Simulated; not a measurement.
Reactions of CH₈AlSbSi (`[CH3][AlH][SiH2][SbH2]`).

Calculated with an electronic-structure code (gas phase, PBE0-D4/def2-TZVP geometries, no zero-point term in ΔE). CCSD(T)/CBS adds triple-zeta CCSD(T) − MP2 to the extrapolated MP2 energy (def2 sets, frozen cores). This one scheme is used for every species, atoms too. No spin–orbit coupling; open shells (•) take unrestricted orbitals. Spin–orbit coupling would lower the free atoms: a little for Al, C, Si. Elements past krypton have def2 core potentials. For Sb outer-core shells are correlated without core-valence functions, so the limit isn't a true one: a few kJ/mol of doubt a bond, and 10 to 20 or more in all where bonds break to atoms. One conformer a species, not always the lowest. Close contacts that the SMILES don't draw, and that count in the energies: H···Al 1.98 Å in `[CH3][AlH][SiH2]S[SiH3]`.

| reaction | CCSD(T)/CBS(def2) (kJ/mol) |
| --- | --- |
| `[CH3][AlH][SiH2][SbH2]` → Al• + C• + 8 H• + Sb• + Si• | 3477 |
| `[CH3][AlH][SiH2][SbH2]` + NH₃ → `N[SiH2][SbH2]` + `[CH3][AlH2]` | ? |
| `[CH3][AlH][SiH2][SbH2]` + `O[SiH2][SiH3]` → `[CH3][AlH][O][SiH2][SiH3]` + `[SiH3][SbH2]` | ? |
| `[CH3][AlH][SiH2][SbH2]` + `CO[SiH](C)O` → `C[SiH](O)[SbH2]` + `CO[SiH2][AlH][CH3]` | ? |
| `[CH3][AlH][SiH2][SbH2]` + `N[SiH2]S[SiH3]` → `[CH3][AlH][SiH2]S[SiH3]` + `N[SiH2][SbH2]` | 24 |
| `[CH3][AlH][SiH2][SbH2]` + H₂O → `[OH][SbH2]` + `[CH3][AlH][SiH3]` | 73 |
| `[CH3][AlH][SiH2][SbH2]` + `CB(N)[SiH3]` → `N[B]([SiH3])[SbH2]` + `[CH3][AlH][SiH2]C` | 58 |
| `[CH3][AlH][SiH2][SbH2]` + `N[SiH](O)F` → `N[SiH](F)[O][SbH2]` + `[CH3][AlH][SiH3]` | 51 |
| `[CH3][AlH][SiH2][SbH2]` + CH₃OH → `OC[SiH2][SbH2]` + `[CH3][AlH2]` | 47 |
| `[CH3][AlH][SiH2][SbH2]` + `C[C@@H]1O[C@H]1C` → `C[C@H]1O[C@@H]1[SbH2]` + `[CH3][AlH][SiH2]C` | 75 |

Question: Fill in the missing values. (Best estimate.)

Answer: The calculation gave: `[CH3][AlH][SiH2][SbH2]` + NH₃ → `N[SiH2][SbH2]` + `[CH3][AlH2]`: -3.9 kJ/mol; `[CH3][AlH][SiH2][SbH2]` + `O[SiH2][SiH3]` → `[CH3][AlH][O][SiH2][SiH3]` + `[SiH3][SbH2]`: -139.8 kJ/mol; `[CH3][AlH][SiH2][SbH2]` + `CO[SiH](C)O` → `C[SiH](O)[SbH2]` + `CO[SiH2][AlH][CH3]`: +75.2 kJ/mol.

Largest T1 diagnostic: 0.018, for Al•.

Wall-clock times of runs on species here (3 to 14 atoms): PBE0-D4/def2-TZVP relaxation (24 runs), 0.8 s to 2.1 min each on 2 to 4 threads, plus one NVIDIA H100 GPU for one of the runs; PBE0-D4/def2-TZVP vibrational analysis (16 runs), 0.8 s to 3.9 min each on 2 to 4 threads. They ran on various AMD EPYC and Arm Neoverse processors (where recorded). Some hosts and some GPUs were shared with other jobs. The program was a development build.
